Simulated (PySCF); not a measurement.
Task: Write Cartesian coordinates for cis-Sn(OMe2)2F4, `C[O](C)->[Sn]([F])([F])([F])([F])<-[O](C)C` as optimised with PBE0-D3(BJ)/def2-SVP.

Result: 
```xyz
23
C4H12F4O2Sn angstrom
Sn    -1.0877   -0.0523   -1.1091
O     -0.9031    0.0663    1.1465
C     -1.8701   -0.6961    1.8619
C     -0.5460    1.2917    1.7679
H     -1.9834   -1.6412    1.3201
H     -2.8319   -0.1628    1.8949
H     -1.4963   -0.8836    2.8807
H     -1.4196    1.9581    1.8427
H     -0.1439    1.0808    2.7715
H      0.2117    1.7660    1.1375
F     -0.7899   -0.1929   -3.0114
O      1.1660   -0.0604   -0.8797
C      1.8673    0.6873   -1.8679
C      1.8329   -1.2381   -0.4509
H      1.2846    1.5985   -2.0403
H      1.9495    0.1095   -2.8007
H      2.8667    0.9419   -1.4814
H      1.9543   -1.9419   -1.2891
H      2.8175   -0.9633   -0.0408
H      1.2076   -1.7025    0.3169
F     -2.9968    0.0161   -0.8340
F     -0.7447    1.8615   -0.9992
F     -0.8949   -1.9435   -0.6843
```

Orientation and origin are arbitrary. Atoms count from 1 in this order. O2 (oxygen bonded to 2 C and Sn) has angles 120.1°, 114.6° and 114.4°, sum 349.1°, 0.31 Å off the plane of its three neighbours. Sn1 (tin bonded to 4 F and 2 O) is distorted octahedral (the three widest angles are 166.4°, 165.9° and 157.6°, the others run from 79.5° to 107.2°). Of the pairs four or more bonds apart, H15···F22 is among the closest relative to their van der Waals radii: 2.30 Å, 86 % of the sum of Bondi's values.

Bonds between heavy atoms (Å): Sn1–O2 2.266, Sn1–F11 1.931, Sn1–O12 2.265, Sn1–F21 1.930, Sn1–F22 1.947, Sn1–F23 1.948, O2–C3 1.424, O2–C4 1.420, O12–C13 1.424, O12–C14 1.420.

Level of theory: PBE0-D3(BJ)/def2-SVP geometry optimisation, gas phase, def2 core potentials past Kr in PySCF.

Point group: C2 (every atom within 0.08 Å of its image). No PBE0-D3(BJ)/def2-SVP frequencies stand behind this structure, so it isn't proved a minimum.

The PBE0-D3(BJ)/def2-SVP geometry optimisation behind this (23 atoms in its input) needed 2.9 min of wall time on 2 threads of AMD EPYC 9R45, with a peak memory of 1.3 GiB. The host was shared with other jobs.
